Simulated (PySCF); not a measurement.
## Ionisation energy of At⁸⁰⁺ by level of theory

At⁸⁰⁺ [He] 2s2 2p1 (2P) → At⁸¹⁺ [He] 2s2 (1S), as a difference of total energies. Computed with PySCF 2.14 in an uncontracted even-tempered set (18 s from 63 bohr⁻², ratio 2.2; 13 p from 82 bohr⁻², ratio 2.2; 5 d from 300 bohr⁻², ratio 2.4; 5 f from 450 bohr⁻², ratio 2.4; 4 g from 680 bohr⁻², ratio 2.4), with the spin-free X2C one-electron Hamiltonian (Gaussian nucleus). Correlated levels: nothing frozen; virtual orbitals above 40 to 60 times the deepest correlated orbital energy dropped. The calculations carry no spin-orbit coupling.

| method | ionisation energy (eV) |
| --- | --- |
| UHF | 24134.0 |
| LDA | 24120.6 |
| PBE | 24136.3 |
| PBE0 | 24135.9 |
| r2SCAN | 24140.8 |
| B3LYP | 24137.2 |
| MN15 | 24126.2 |
| MP2 (all electrons) | 24134.1 |
| SCS-MP2 (all electrons) | 24133.9 |

A first-order spin-orbit estimate (lowest level to lowest level, LS coupling) adds 1675.1 eV.

For this ion Breit and QED terms and the two-electron picture change, all absent here, outweigh the differences among the correlated methods.

First order in ζ underestimates the shift of j = l − 1/2 levels at high Z.

For comparison: 26090 ± 150 eV (theoretical estimate listed by NIST; NIST Atomic Spectra Database, ionization energies).
